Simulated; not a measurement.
A short molecular-dynamics run on C2H7FSi2 (`F[Si]1([SiH3])CC1`).

```yaml
crystal:
  periodic: [false, false, false]
  atoms:
    - {symbol: F, position_ang: [-2.076680, -0.469953, 0.854788]}
    - {symbol: Si, position_ang: [-0.622338, -0.145840, 0.261051]}
    - {symbol: Si, position_ang: [1.079267, -0.578016, 1.775951]}
    - {symbol: C, position_ang: [-0.516457, 1.164990, -1.018265]}
    - {symbol: C, position_ang: [-0.410124, -0.294644, -1.555279]}
    - {symbol: H, position_ang: [0.932318, 0.254630, 2.997968]}
    - {symbol: H, position_ang: [2.352920, -0.231972, 1.090682]}
    - {symbol: H, position_ang: [1.098786, -2.012598, 2.162970]}
    - {symbol: H, position_ang: [-1.422904, 1.696141, -1.293777]}
    - {symbol: H, position_ang: [0.371046, 1.782942, -1.109557]}
    - {symbol: H, position_ang: [0.544038, -0.587933, -1.981234]}
    - {symbol: H, position_ang: [-1.252870, -0.632946, -2.151099]}
basis:
  gaussian: {orbitals: def2-SVP}
hamiltonian: {xc: {name: revPBE}}
md: {timestep: 0.5 fs, n_steps: 50, ensemble: nve, temperature: 300, initial_velocities: maxwell_boltzmann, seed: 94}
```

```sh
$ dft run in.yaml --threads 4 --pin off --events-out ev --progress --plain --max-ram 10444MiB
```

```json
{"step": "0", "time (fs)": "0.0", "potential energy (eV)": "-20646.9655", "kinetic (eV)": "0.3878", "T (K)": "300", "conserved (eV)": "-20646.5777"}
{"step": "1", "time (fs)": "0.5", "potential energy (eV)": "-20646.9524", "kinetic (eV)": "0.3751", "T (K)": "290", "conserved (eV)": "-20646.5773"}
{"step": "2", "time (fs)": "1.0", "potential energy (eV)": "-20646.9383", "kinetic (eV)": "0.3614", "T (K)": "280", "conserved (eV)": "-20646.5769"}
{"step": "3", "time (fs)": "1.5", "potential energy (eV)": "-20646.9300", "kinetic (eV)": "0.3534", "T (K)": "273", "conserved (eV)": "-20646.5766"}
{"step": "4", "time (fs)": "2.0", "potential energy (eV)": "-20646.9316", "kinetic (eV)": "0.3549", "T (K)": "275", "conserved (eV)": "-20646.5767"}
{"step": "5", "time (fs)": "2.5", "potential energy (eV)": "-20646.9421", "kinetic (eV)": "0.3651", "T (K)": "282", "conserved (eV)": "-20646.5771"}
{"step": "6", "time (fs)": "3.0", "potential energy (eV)": "-20646.9560", "kinetic (eV)": "0.3784", "T (K)": "293", "conserved (eV)": "-20646.5776"}
{"step": "7", "time (fs)": "3.5", "potential energy (eV)": "-20646.9652", "kinetic (eV)": "0.3873", "T (K)": "300", "conserved (eV)": "-20646.5780"}
{"step": "8", "time (fs)": "4.0", "potential energy (eV)": "-20646.9635", "kinetic (eV)": "0.3854", "T (K)": "298", "conserved (eV)": "-20646.5781"}
{"step": "9", "time (fs)": "4.5", "potential energy (eV)": "-20646.9482", "kinetic (eV)": "0.3702", "T (K)": "286", "conserved (eV)": "-20646.5780"}
{"step": "10", "time (fs)": "5.0", "potential energy (eV)": "-20646.9212", "kinetic (eV)": "0.3436", "T (K)": "266", "conserved (eV)": "-20646.5776"}
{"step": "11", "time (fs)": "5.5", "potential energy (eV)": "-20646.8878", "kinetic (eV)": "0.3105", "T (K)": "240", "conserved (eV)": "-20646.5772"}
{"step": "12", "time (fs)": "6.0", "potential energy (eV)": "-20646.8545", "kinetic (eV)": "0.2776", "T (K)": "215", "conserved (eV)": "-20646.5768"}
{"step": "13", "time (fs)": "6.5", "potential energy (eV)": "-20646.8275", "kinetic (eV)": "0.2509", "T (K)": "194", "conserved (eV)": "-20646.5765"}
{"step": "14", "time (fs)": "7.0", "potential energy (eV)": "-20646.8111", "kinetic (eV)": "0.2346", "T (K)": "182", "conserved (eV)": "-20646.5765"}
{"step": "15", "time (fs)": "7.5", "potential energy (eV)": "-20646.8068", "kinetic (eV)": "0.2302", "T (K)": "178", "conserved (eV)": "-20646.5765"}
{"step": "16", "time (fs)": "8.0", "potential energy (eV)": "-20646.8131", "kinetic (eV)": "0.2364", "T (K)": "183", "conserved (eV)": "-20646.5768"}
{"step": "17", "time (fs)": "8.5", "potential energy (eV)": "-20646.8263", "kinetic (eV)": "0.2492", "T (K)": "193", "conserved (eV)": "-20646.5771"}
{"step": "18", "time (fs)": "9.0", "potential energy (eV)": "-20646.8407", "kinetic (eV)": "0.2632", "T (K)": "204", "conserved (eV)": "-20646.5775"}
{"step": "19", "time (fs)": "9.5", "potential energy (eV)": "-20646.8503", "kinetic (eV)": "0.2725", "T (K)": "211", "conserved (eV)": "-20646.5778"}
{"step": "20", "time (fs)": "10.0", "potential energy (eV)": "-20646.8503", "kinetic (eV)": "0.2723", "T (K)": "211", "conserved (eV)": "-20646.5780"}
{"step": "21", "time (fs)": "10.5", "potential energy (eV)": "-20646.8385", "kinetic (eV)": "0.2606", "T (K)": "202", "conserved (eV)": "-20646.5779"}
{"step": "22", "time (fs)": "11.0", "potential energy (eV)": "-20646.8167", "kinetic (eV)": "0.2391", "T (K)": "185", "conserved (eV)": "-20646.5776"}
{"step": "23", "time (fs)": "11.5", "potential energy (eV)": "-20646.7904", "kinetic (eV)": "0.2134", "T (K)": "165", "conserved (eV)": "-20646.5771"}
{"step": "24", "time (fs)": "12.0", "potential energy (eV)": "-20646.7678", "kinetic (eV)": "0.1912", "T (K)": "148", "conserved (eV)": "-20646.5766"}
{"step": "25", "time (fs)": "12.5", "potential energy (eV)": "-20646.7562", "kinetic (eV)": "0.1798", "T (K)": "139", "conserved (eV)": "-20646.5764"}
{"step": "26", "time (fs)": "13.0", "potential energy (eV)": "-20646.7591", "kinetic (eV)": "0.1826", "T (K)": "141", "conserved (eV)": "-20646.5765"}
{"step": "27", "time (fs)": "13.5", "potential energy (eV)": "-20646.7742", "kinetic (eV)": "0.1972", "T (K)": "153", "conserved (eV)": "-20646.5770"}
{"step": "28", "time (fs)": "14.0", "potential energy (eV)": "-20646.7945", "kinetic (eV)": "0.2170", "T (K)": "168", "conserved (eV)": "-20646.5775"}
{"step": "29", "time (fs)": "14.5", "potential energy (eV)": "-20646.8113", "kinetic (eV)": "0.2334", "T (K)": "181", "conserved (eV)": "-20646.5779"}
{"step": "30", "time (fs)": "15.0", "potential energy (eV)": "-20646.8180", "kinetic (eV)": "0.2400", "T (K)": "186", "conserved (eV)": "-20646.5780"}
{"step": "31", "time (fs)": "15.5", "potential energy (eV)": "-20646.8124", "kinetic (eV)": "0.2345", "T (K)": "181", "conserved (eV)": "-20646.5779"}
{"step": "32", "time (fs)": "16.0", "potential energy (eV)": "-20646.7964", "kinetic (eV)": "0.2189", "T (K)": "169", "conserved (eV)": "-20646.5776"}
{"step": "33", "time (fs)": "16.5", "potential energy (eV)": "-20646.7752", "kinetic (eV)": "0.1981", "T (K)": "153", "conserved (eV)": "-20646.5772"}
{"step": "34", "time (fs)": "17.0", "potential energy (eV)": "-20646.7549", "kinetic (eV)": "0.1781", "T (K)": "138", "conserved (eV)": "-20646.5768"}
{"step": "35", "time (fs)": "17.5", "potential energy (eV)": "-20646.7411", "kinetic (eV)": "0.1645", "T (K)": "127", "conserved (eV)": "-20646.5766"}
{"step": "36", "time (fs)": "18.0", "potential energy (eV)": "-20646.7372", "kinetic (eV)": "0.1607", "T (K)": "124", "conserved (eV)": "-20646.5765"}
{"step": "37", "time (fs)": "18.5", "potential energy (eV)": "-20646.7444", "kinetic (eV)": "0.1678", "T (K)": "130", "conserved (eV)": "-20646.5766"}
{"step": "38", "time (fs)": "19.0", "potential energy (eV)": "-20646.7608", "kinetic (eV)": "0.1840", "T (K)": "142", "conserved (eV)": "-20646.5769"}
{"step": "39", "time (fs)": "19.5", "potential energy (eV)": "-20646.7826", "kinetic (eV)": "0.2054", "T (K)": "159", "conserved (eV)": "-20646.5772"}
{"step": "40", "time (fs)": "20.0", "potential energy (eV)": "-20646.8043", "kinetic (eV)": "0.2267", "T (K)": "175", "conserved (eV)": "-20646.5776"}
{"step": "41", "time (fs)": "20.5", "potential energy (eV)": "-20646.8202", "kinetic (eV)": "0.2424", "T (K)": "188", "conserved (eV)": "-20646.5779"}
{"step": "42", "time (fs)": "21.0", "potential energy (eV)": "-20646.8262", "kinetic (eV)": "0.2482", "T (K)": "192", "conserved (eV)": "-20646.5780"}
{"step": "43", "time (fs)": "21.5", "potential energy (eV)": "-20646.8209", "kinetic (eV)": "0.2431", "T (K)": "188", "conserved (eV)": "-20646.5778"}
{"step": "44", "time (fs)": "22.0", "potential energy (eV)": "-20646.8070", "kinetic (eV)": "0.2296", "T (K)": "178", "conserved (eV)": "-20646.5774"}
{"step": "45", "time (fs)": "22.5", "potential energy (eV)": "-20646.7909", "kinetic (eV)": "0.2140", "T (K)": "166", "conserved (eV)": "-20646.5769"}
{"step": "46", "time (fs)": "23.0", "potential energy (eV)": "-20646.7811", "kinetic (eV)": "0.2047", "T (K)": "158", "conserved (eV)": "-20646.5764"}
{"step": "47", "time (fs)": "23.5", "potential energy (eV)": "-20646.7845", "kinetic (eV)": "0.2083", "T (K)": "161", "conserved (eV)": "-20646.5763"}
{"step": "48", "time (fs)": "24.0", "potential energy (eV)": "-20646.8036", "kinetic (eV)": "0.2271", "T (K)": "176", "conserved (eV)": "-20646.5765"}
{"step": "49", "time (fs)": "24.5", "potential energy (eV)": "-20646.8346", "kinetic (eV)": "0.2575", "T (K)": "199", "conserved (eV)": "-20646.5770"}
{"step": "50", "time (fs)": "25.0", "potential energy (eV)": "-20646.8691", "kinetic (eV)": "0.2915", "T (K)": "225", "conserved (eV)": "-20646.5776"}
```

Velocities are drawn at the set temperature; a run this short doesn't reach equilibrium.

Frames (Å, forces in eV/Å):

```xyz
12
time=0.0 fs
F    -2.077   -0.470    0.855   -1.601   -0.359    0.658
Si   -0.622   -0.146    0.261    1.253   -0.001    0.255
Si    1.079   -0.578    1.776   -0.122    0.028   -0.104
C    -0.516    1.165   -1.018    0.047   -0.010   -0.146
C    -0.410   -0.295   -1.555    0.041    0.107   -0.101
H     0.932    0.255    2.998   -0.018    0.189    0.300
H     2.353   -0.232    1.091    0.318    0.074   -0.139
H     1.099   -2.013    2.163    0.022   -0.339    0.107
H    -1.423    1.696   -1.294   -0.531    0.351   -0.139
H     0.371    1.783   -1.110    0.517    0.411   -0.052
H     0.544   -0.588   -1.981    0.562   -0.210   -0.281
H    -1.253   -0.633   -2.151   -0.488   -0.243   -0.357
12
time=1.5 fs
F    -2.085   -0.468    0.854   -1.286   -0.270    0.513
Si   -0.617   -0.152    0.263    1.048    0.081    0.191
Si    1.078   -0.577    1.778    0.143   -0.217   -0.205
C    -0.507    1.165   -1.021   -0.318   -0.262   -0.002
C    -0.413   -0.286   -1.562   -0.857    0.286    0.542
H     0.945    0.265    2.991   -0.045    0.182    0.377
H     2.362   -0.230    1.089    0.144    0.057   -0.084
H     1.126   -2.029    2.147   -0.018   -0.090    0.104
H    -1.429    1.668   -1.275   -0.774    0.483   -0.145
H     0.341    1.817   -1.139    0.828    0.483   -0.083
H     0.517   -0.571   -1.967    1.609   -0.601   -0.779
H    -1.266   -0.664   -2.119   -0.473   -0.134   -0.430
12
time=3.0 fs
F    -2.096   -0.466    0.853   -0.906   -0.174    0.354
Si   -0.611   -0.159    0.266    0.758    0.146    0.169
Si    1.078   -0.575    1.780    0.447   -0.391   -0.183
C    -0.499    1.165   -1.025   -0.608    0.291   -0.089
C    -0.418   -0.276   -1.568   -0.780   -0.154    0.305
H     0.957    0.279    2.992   -0.055    0.086    0.315
H     2.374   -0.227    1.085   -0.073    0.027   -0.001
H     1.153   -2.048    2.133   -0.065    0.191    0.094
H    -1.450    1.650   -1.260   -0.392    0.309   -0.001
H     0.329    1.862   -1.171    0.467    0.083   -0.027
H     0.523   -0.567   -1.969    1.252   -0.563   -0.670
H    -1.288   -0.697   -2.095   -0.046    0.151   -0.265
12
time=4.5 fs
F    -2.107   -0.464    0.853   -0.494   -0.079    0.195
Si   -0.605   -0.165    0.269    0.415    0.203    0.147
Si    1.077   -0.574    1.783    0.714   -0.443   -0.058
C    -0.491    1.165   -1.028   -0.876    1.118   -0.258
C    -0.424   -0.267   -1.574    0.203   -0.940   -0.363
H     0.968    0.295    2.999   -0.056   -0.071    0.151
H     2.385   -0.223    1.081   -0.257    0.001    0.071
H     1.178   -2.063    2.120   -0.113    0.404    0.095
H    -1.479    1.638   -1.245    0.255    0.045    0.160
H     0.325    1.907   -1.202   -0.121   -0.511    0.096
H     0.554   -0.575   -1.984   -0.096   -0.191   -0.138
H    -1.311   -0.728   -2.078    0.426    0.463   -0.099
12
time=6.0 fs
F    -2.119   -0.462    0.853   -0.080    0.008    0.044
Si   -0.598   -0.171    0.272    0.052    0.272    0.077
Si    1.078   -0.574    1.785    0.893   -0.383    0.110
C    -0.486    1.167   -1.032   -1.113    1.547   -0.323
C    -0.429   -0.260   -1.580    1.085   -1.482   -0.746
H     0.977    0.310    3.010   -0.058   -0.232   -0.037
H     2.390   -0.220    1.079   -0.357   -0.005    0.103
H     1.201   -2.069    2.111   -0.152    0.492    0.115
H    -1.503    1.628   -1.226    0.701   -0.101    0.228
H     0.320    1.942   -1.232   -0.466   -0.899    0.205
H     0.583   -0.586   -2.002   -1.149    0.140    0.288
H    -1.326   -0.748   -2.063    0.643    0.643   -0.065
12
time=7.5 fs
F    -2.131   -0.460    0.853    0.312    0.084   -0.095
Si   -0.591   -0.177    0.274   -0.301    0.359   -0.060
Si    1.078   -0.573    1.787    0.956   -0.247    0.263
C    -0.482    1.172   -1.036   -1.267    1.305   -0.217
C    -0.433   -0.255   -1.587    1.513   -1.527   -0.623
H     0.986    0.319    3.020   -0.064   -0.346   -0.178
H     2.388   -0.216    1.079   -0.351    0.013    0.085
H     1.221   -2.065    2.103   -0.174    0.434    0.154
H    -1.513    1.616   -1.203    0.732   -0.069    0.190
H     0.305    1.958   -1.258   -0.411   -0.898    0.238
H     0.589   -0.595   -2.015   -1.448    0.275    0.424
H    -1.327   -0.755   -2.049    0.504    0.618   -0.180
12
time=9.0 fs
F    -2.142   -0.458    0.852    0.665    0.147   -0.217
Si   -0.584   -0.183    0.277   -0.630    0.454   -0.250
Si    1.080   -0.573    1.789    0.900   -0.075    0.359
C    -0.480    1.179   -1.041   -1.304    0.423    0.046
C    -0.434   -0.253   -1.595    1.420   -1.078   -0.043
H     0.993    0.322    3.026   -0.076   -0.382   -0.231
H     2.379   -0.212    1.080   -0.243    0.053    0.017
H     1.237   -2.052    2.099   -0.176    0.242    0.206
H    -1.508    1.602   -1.175    0.335    0.118    0.078
H     0.282    1.956   -1.278    0.022   -0.496    0.168
H     0.565   -0.598   -2.019   -0.976    0.186    0.258
H    -1.318   -0.749   -2.039    0.064    0.407   -0.390
12
time=10.5 fs
F    -2.153   -0.456    0.852    0.971    0.196   -0.319
Si   -0.578   -0.188    0.280   -0.926    0.539   -0.455
Si    1.082   -0.573    1.792    0.752    0.087    0.378
C    -0.481    1.187   -1.046   -1.193   -0.769    0.376
C    -0.432   -0.252   -1.604    0.620   -0.300    0.839
H     0.998    0.316    3.028   -0.093   -0.330   -0.183
H     2.364   -0.207    1.082   -0.064    0.107   -0.084
H     1.250   -2.034    2.099   -0.158   -0.035    0.260
H    -1.495    1.591   -1.146   -0.311    0.373   -0.055
H     0.260    1.943   -1.295    0.629    0.125    0.026
H     0.521   -0.598   -2.018    0.210   -0.136   -0.202
H    -1.308   -0.734   -2.038   -0.438    0.144   -0.580
12
time=12.0 fs
F    -2.163   -0.454    0.851    1.227    0.230   -0.396
Si   -0.573   -0.193    0.282   -1.189    0.594   -0.630
Si    1.085   -0.573    1.794    0.576    0.175    0.313
C    -0.484    1.194   -1.050   -0.917   -1.562    0.577
C    -0.429   -0.253   -1.611   -0.624    0.360    1.575
H     1.001    0.303    3.025   -0.112   -0.201   -0.046
H     2.348   -0.200    1.082    0.127    0.157   -0.185
H     1.259   -2.016    2.105   -0.126   -0.308    0.297
H    -1.490    1.588   -1.118   -0.754    0.531   -0.155
H     0.251    1.932   -1.311    0.944    0.498   -0.044
H     0.482   -0.600   -2.021    1.471   -0.501   -0.713
H    -1.306   -0.716   -2.049   -0.621    0.028   -0.593
12
time=13.5 fs
F    -2.171   -0.451    0.850    1.428    0.250   -0.447
Si   -0.568   -0.197    0.284   -1.419    0.613   -0.742
Si    1.089   -0.572    1.798    0.449    0.131    0.180
C    -0.489    1.198   -1.053   -0.570   -1.425    0.522
C    -0.428   -0.253   -1.615   -1.132    0.320    1.492
H     1.002    0.286    3.022   -0.131   -0.027    0.141
H     2.335   -0.189    1.079    0.256    0.179   -0.241
H     1.265   -2.005    2.117   -0.095   -0.462    0.295
H    -1.499    1.596   -1.093   -0.578    0.447   -0.214
H     0.261    1.932   -1.328    0.624    0.293    0.089
H     0.473   -0.613   -2.039    1.498   -0.428   -0.697
H    -1.317   -0.697   -2.072   -0.329    0.109   -0.377
12
time=15.0 fs
F    -2.178   -0.449    0.849    1.574    0.256   -0.474
Si   -0.565   -0.201    0.285   -1.609    0.611   -0.796
Si    1.092   -0.572    1.801    0.430   -0.045    0.031
C    -0.494    1.199   -1.055   -0.309   -0.704    0.346
C    -0.428   -0.252   -1.617   -0.635   -0.307    0.649
H     1.000    0.268    3.022   -0.143    0.137    0.305
H     2.327   -0.174    1.070    0.270    0.157   -0.218
H     1.269   -2.004    2.136   -0.075   -0.423    0.238
H    -1.520    1.614   -1.073    0.057    0.173   -0.266
H     0.284    1.937   -1.343   -0.048   -0.213    0.338
H     0.493   -0.634   -2.071    0.307    0.119   -0.100
H    -1.335   -0.676   -2.104    0.182    0.240   -0.053
12
time=16.5 fs
F    -2.183   -0.445    0.846    1.667    0.249   -0.481
Si   -0.563   -0.205    0.286   -1.749    0.603   -0.819
Si    1.096   -0.572    1.804    0.505   -0.269   -0.061
C    -0.500    1.199   -1.056   -0.148   -0.089    0.245
C    -0.430   -0.252   -1.617   -0.064   -0.823   -0.177
H     0.995    0.253    3.028   -0.142    0.231    0.364
H     2.324   -0.156    1.056    0.172    0.089   -0.116
H     1.272   -2.011    2.159   -0.066   -0.217    0.132
H    -1.540    1.635   -1.059    0.636   -0.105   -0.320
H     0.306    1.937   -1.351   -0.569   -0.566    0.523
H     0.521   -0.653   -2.105   -0.803    0.627    0.494
H    -1.349   -0.649   -2.136    0.562    0.270    0.216
12
time=18.0 fs
F    -2.186   -0.442    0.844    1.706    0.230   -0.474
Si   -0.562   -0.208    0.286   -1.833    0.601   -0.837
Si    1.101   -0.572    1.807    0.605   -0.432   -0.043
C    -0.507    1.199   -1.057   -0.026    0.061    0.285
C    -0.431   -0.253   -1.618    0.181   -0.893   -0.543
H     0.987    0.243    3.042   -0.122    0.226    0.276
H     2.325   -0.137    1.040    0.018   -0.004    0.033
H     1.273   -2.023    2.185   -0.059    0.057    0.003
H    -1.547    1.654   -1.052    0.834   -0.254   -0.360
H     0.317    1.926   -1.347   -0.691   -0.581    0.559
H     0.532   -0.659   -2.129   -1.232    0.834    0.769
H    -1.352   -0.618   -2.164    0.620    0.154    0.330
12
time=19.5 fs
F    -2.187   -0.438    0.840    1.691    0.200   -0.452
Si   -0.562   -0.210    0.285   -1.857    0.607   -0.857
Si    1.106   -0.572    1.810    0.650   -0.475    0.072
C    -0.513    1.199   -1.057    0.078   -0.315    0.456
C    -0.433   -0.256   -1.620    0.100   -0.529   -0.364
H     0.976    0.238    3.061   -0.084    0.144    0.070
H     2.327   -0.117    1.025   -0.122   -0.096    0.180
H     1.273   -2.034    2.212   -0.045    0.291   -0.116
H    -1.537    1.668   -1.052    0.575   -0.221   -0.370
H     0.313    1.903   -1.332   -0.370   -0.257    0.442
H     0.518   -0.647   -2.137   -0.950    0.724    0.681
H    -1.341   -0.582   -2.186    0.335   -0.073    0.257
12
time=21.0 fs
F    -2.186   -0.435    0.836    1.620    0.159   -0.415
Si   -0.564   -0.213    0.284   -1.819    0.616   -0.873
Si    1.111   -0.572    1.814    0.593   -0.402    0.221
C    -0.520    1.198   -1.057    0.183   -1.054    0.698
C    -0.434   -0.259   -1.622   -0.413    0.149    0.320
H     0.964    0.236    3.082   -0.038    0.036   -0.170
H     2.326   -0.099    1.014   -0.196   -0.163    0.286
H     1.271   -2.038    2.236   -0.019    0.413   -0.204
H    -1.515    1.677   -1.060   -0.038   -0.020   -0.356
H     0.302    1.875   -1.308    0.268    0.271    0.233
H     0.484   -0.620   -2.131    0.021    0.326    0.214
H    -1.324   -0.549   -2.202   -0.161   -0.331    0.048
12
time=22.5 fs
F    -2.183   -0.430    0.832    1.490    0.105   -0.361
Si   -0.568   -0.214    0.282   -1.716    0.616   -0.857
Si    1.117   -0.573    1.817    0.425   -0.249    0.332
C    -0.526    1.196   -1.055    0.352   -1.631    0.879
C    -0.436   -0.263   -1.624   -1.275    0.829    1.134
H     0.951    0.234    3.099    0.007   -0.046   -0.363
H     2.321   -0.085    1.009   -0.180   -0.191    0.328
H     1.270   -2.034    2.255    0.017    0.396   -0.247
H    -1.493    1.686   -1.076   -0.644    0.214   -0.332
H     0.297    1.853   -1.278    0.784    0.651    0.071
H     0.452   -0.586   -2.121    1.298   -0.181   -0.450
H    -1.311   -0.522   -2.216   -0.557   -0.513   -0.134
12
time=24.0 fs
F    -2.179   -0.426    0.828    1.297    0.040   -0.285
Si   -0.572   -0.215    0.279   -1.545    0.596   -0.779
Si    1.123   -0.574    1.821    0.162   -0.054    0.359
C    -0.531    1.190   -1.052    0.568   -1.405    0.882
C    -0.440   -0.265   -1.623   -1.577    0.982    1.219
H     0.937    0.232    3.109    0.041   -0.073   -0.455
H     2.312   -0.075    1.010   -0.075   -0.178    0.301
H     1.269   -2.022    2.270    0.060    0.241   -0.241
H    -1.485    1.699   -1.099   -0.733    0.240   -0.291
H     0.307    1.844   -1.247    0.674    0.528    0.062
H     0.446   -0.556   -2.120    1.680   -0.367   -0.665
H    -1.308   -0.507   -2.234   -0.551   -0.550   -0.107
12
time=25.0 fs
F    -2.175   -0.423    0.824    1.133   -0.009   -0.221
Si   -0.576   -0.216    0.277   -1.389    0.567   -0.689
Si    1.127   -0.575    1.823   -0.049    0.082    0.318
C    -0.534    1.185   -1.049    0.642   -0.794    0.795
C    -0.444   -0.265   -1.622   -1.123    0.728    0.671
H     0.929    0.229    3.110    0.053   -0.055   -0.450
H     2.305   -0.071    1.015    0.034   -0.147    0.249
H     1.269   -2.011    2.276    0.090    0.077   -0.212
H    -1.488    1.711   -1.118   -0.436    0.090   -0.232
H     0.322    1.844   -1.225    0.277    0.209    0.104
H     0.461   -0.540   -2.126    1.093   -0.246   -0.368
H    -1.313   -0.503   -2.247   -0.324   -0.503    0.036
```

Hardware: 4 threads of an Arm Neoverse V1 on a shared host. Wall time 68 s, peak host memory 0.58 GiB.
